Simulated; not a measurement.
Species: Bk IV. Configuration: [Rn] 5f6 6d2 (not the ground configuration).

Calculated with a radial shooting solver on a logarithmic mesh with Libxc functionals: scalar-relativistic Kohn-Sham, r2SCAN, spin-unpolarised, spherical densities, finite nucleus; meta-GGA in the generalised Kohn-Sham scheme; Fermi nuclear charge, rms radius 5.82 fm (estimated from 0.836 A^(1/3) + 0.57 fm).

Energy parts (hartree):
| part | energy |
|---|---|
| total | -32049.4631 |
| kinetic | 38547.6050 |
| electron-nucleus | -81778.9055 |
| Hartree | 11700.2273 |
| exchange-correlation | -518.3900 |

Orbitals (lengths in bohr, moments of r in powers of bohr; <r^-3> diverges for s and p1/2):
orbital  occ.  eigenvalue (hartree)  <r^-3>
1s          2             -4859.833       -
2s          2             -930.2462       -
2p          6             -758.1300   59720
3s          2             -240.5800       -
3p          6             -193.2448   14820
3d         10             -155.3152    1560
4s          2             -64.62163       -
4p          6             -49.14358    4011
4d         10             -34.62979   389.5
4f         14             -19.70239   88.81
5s          2             -15.86937       -
5p          6             -10.96778    1001
5d         10              -6.04096   82.35
6s          2              -3.34048       -
6p          6              -2.09612   177.6
5f          6              -1.49236   10.59
6d          2              -0.95852   9.107

The highest occupied level is 6d at -26.083 eV. Summed over all electrons, <r^2> = 54.92 bohr^2, which gives a Langevin (diamagnetic) susceptibility term of -43.5 x 10^-6 cm^3/mol.

Time and hardware: the calculation behind this took 0.16 s of wall time on one thread (processor not recorded).
